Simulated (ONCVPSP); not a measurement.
# What one change does to a pseudopotential (Am, ONCV)

Am, optimised norm-conserving Vanderbilt (ONCV), made with ONCVPSP 4.0.1 (LDA (Perdew-Zunger), scalar-relativistic). Core [Xe] 4f14 5d10 5f7, reference 6s2 6p6 7s0.5 (charge +1.5). Waves: 6s+7s: rc 2.10 bohr, ncon 4, nbas 8, qcut 4.9 1/bohr, 2 projectors; 6p: rc 1.65 bohr, ncon 5, nbas 9, qcut 5.3 1/bohr, 2 projectors, debl 0.5 Ha; d scattering state at 0.05 Ha: rc 1.85 bohr, ncon 4, nbas 8, qcut 5.4 1/bohr, 2 projectors, debl 3 Ha. Local part: polynomial inside 1.45 bohr (lpopt 5, dvloc0 0 Ha). Core correction: none.

In the p channel the program set the typed energies aside and used -1.212, 0.250 Ha.

Change: local potential polynomial inside 1.45 bohr (lpopt 5, dvloc0 3 Ha).

Cutoffs: the cutoffs (Ha) at which the residual kinetic energy of the hardest occupied pseudo-wave falls to 1 and 0.1 mHa per electron; they do not see the model core or the augmentation charge, which bear on the density cutoff. Errors are all-electron minus pseudo energies relative to the spin-unpolarised reference configuration.

Question: Predict the effect on cutoff, ghosts and configuration errors.

Answer: The potential gets neither clearly harder nor softer (17 Ha and 56 Ha → 17 Ha and 56 Ha); the bound ghost in s disappears; the lowest positive-energy flag moves from p at 94.9 eV to s at 41.1 eV; the errors of the 4 common tests hardly move; the range in which the s phases agree narrows (upper end at the end of the scan → 1.1). In the separable form a ghost depends on how the local part lies against the semilocal potential of the channel, so the choice of the local part can create or remove one.

```csv
quantity,base,changed
"cutoff, loose",17 Ha,17 Ha
"cutoff, tight",56 Ha,56 Ha
bound ghosts,s,none
GHOST(+) flags under 300 eV,"p at 94.9 eV, d at 164.7 eV","s at 41.1 eV, p at 122.6 eV"
"error for 6s2 6p6 7s2, meV [ΔE -12.01 eV]",+26,+29
"error for 6s2 6p6 7s1, meV [ΔE -5.37 eV]",+9.7,+9.8
"error for 6s2 6p6 7s0, meV [ΔE 6.77 eV]",+17,+17
"error for 6s2 6p6 7s0 7p1, meV [ΔE -1.21 eV]",+22,+22
s: phases at 2.13 bohr within 0.05 rad from the reference energy up to (Ha; the scan ends near 5),to the end of the scan,1.1
p: phases at 1.67 bohr within 0.05 rad from the reference energy up to (Ha; the scan ends near 5),2.9,3.6
d: phases at 1.88 bohr within 0.05 rad from the reference energy up to (Ha; the scan ends near 5),4.9,to the end of the scan
```

 A true bound ghost makes a file unfit for plane-wave use even where its test errors are small: the radial tests pick states by their node count and pass the ghost by.

The phases are scanned on a grid, which can step over a narrow ghost, so a range of agreement may be shorter than given.

Run times: of two timed runs behind this, the shorter took 4.5 s of wall time and the longer 4.6 s, on one thread (processor not recorded).
